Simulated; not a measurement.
Th47+, configuration [Kr] 4d7 (the NIST ground configuration). Method: non-relativistic Kohn-Sham, LB94 model potential, spin-polarised, spherical densities, point nucleus; open shells are filled with parallel spins first (spin-orbit coupling, left out, can overturn this in heavy ions); relativity is left out, which matters for an element this heavy; computed with a radial shooting solver on a logarithmic mesh with Libxc functionals. Some entries of the table are withheld. Estimate them.

orbital,occ.,eigenvalue (eV),r(max) (bohr),<r> (bohr)
1s down,1,-98431.60,0.01116,0.01679
1s up,1,-98431.37,0.01116,0.01679
2s up,1,-18861.99,0.06037,0.07031
2s down,1,-18859.88,0.06037,0.07030
2p up,3,-18316.40,0.04672,0.05929
2p down,3,-18315.29,0.04672,0.05928
3s down,1,-6344.946,0.1626,0.1733
3s up,1,-6344.830,0.1626,0.1733
3p up,3,-6085.201,0.1524,0.1643
3p down,3,-6084.590,0.1524,0.1643
3d up,5,(1),0.1188,0.1424
3d down,5,(2),0.1188,0.1425
4s up,1,-2940.493,0.3392,(3)
4s down,1,-2933.536,0.3391,(4)
4p up,3,-2821.358,0.3339,0.3404
4p down,3,-2814.530,0.3338,0.3403
4d up,5,-2607.217,0.3166,(5)
4d down,2,-2601.157,0.3163,(6)

Answer. 
(1) 3d up eigenvalue (eV): -5603.358
(2) 3d down eigenvalue (eV): -5600.934
(3) 4s up <r> (bohr): 0.3447
(4) 4s down <r> (bohr): 0.3447
(5) 4d up <r> (bohr): 0.3275
(6) 4d down <r> (bohr): 0.3273

Run time: the calculation behind this took 0.14 s (wall time) on one thread (processor not recorded).
